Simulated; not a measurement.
Values are calculated unless marked as measured or tabulated.
Sum of <r^2> over all electrons (bohr^2) across the periodic table, ions of charge +1 in their NIST ground configurations, period by period with the f blocks last; some elements are not shown. Level of theory: scalar-relativistic Kohn-Sham, r2SCAN, spin-polarised, spherical densities, finite nucleus; open shells are filled with parallel spins first (spin-orbit coupling, left out, can overturn this in heavy ions); meta-GGA in the generalised Kohn-Sham scheme; Fermi nuclear charge, rms radius of each element as measured or else 0.836 A^(1/3) + 0.57 fm (a radial shooting solver on a logarithmic mesh with Libxc functionals).

Li 0.904  Be 6.45  B 7.83  C 8.08  N 7.79  O 7.38  F 7.17  Ne 6.84
Mg 13.7  Al 16.9  Si 19.8  P 20.6  S 20.5  Cl 20.4  Ar 20.0
K 19.4  Ca 30.2  Sc 29.7  Ti 28.7  V 22.5  Cr 21.8  Mn 25.4  Fe 24.9  Co 20.7  Ni 20.1  Cu 19.5  Zn 22.2  Ga 24.4  Ge 27.9  As 29.7  Se 30.5  Br 31.2  Kr 31.3
Rb 31.2  Sr 43.7  Zr 44.6  Nb 38.8  Mo 38.0  Tc 41.8  Ru 37.3  Rh 36.5  Pd 35.7  Ag 34.8  Cd 38.0  In 40.5  Sn 45.0  Sb 47.5  Te 48.9  I 50.2  Xe 50.7
Cs 50.8  Ba 65.8  Lu 56.8  Hf 57.3  Ta 53.0  W 52.7  Re 52.2  Os 52.1  Ir 51.7  Pt 48.5  Au 47.9  Hg 50.0  Tl 51.8  Pb 56.8  Bi 59.9  Po 61.9  At 63.7  Rn 64.7
Fr 65.2  Ra 79.4  Lr 70.2  Rf 71.5  Db 71.9  Sg 71.9  Bh 71.6  Hs 71.2
La 59.9  Ce 58.6  Pr 61.9  Nd 60.5  Pm 59.2  Sm 57.9  Eu 56.8  Gd 58.2  Tb 55.1  Dy 54.1  Ho 53.2  Er 52.3  Tm 51.5  Yb 50.6
Ac 88.7  Th 89.9  Pa 86.1  U 84.6  Np 77.8  Pu 73.3  Am 71.9  Cm 79.0  Bk 70.0  Cf 68.9  Es 67.9  Fm 66.8  Md 65.8  No 64.8

Cost: 104 timed runs behind this took 0.05 to 2.5 s of wall time each (median 0.15 s), on one thread (processor not recorded).
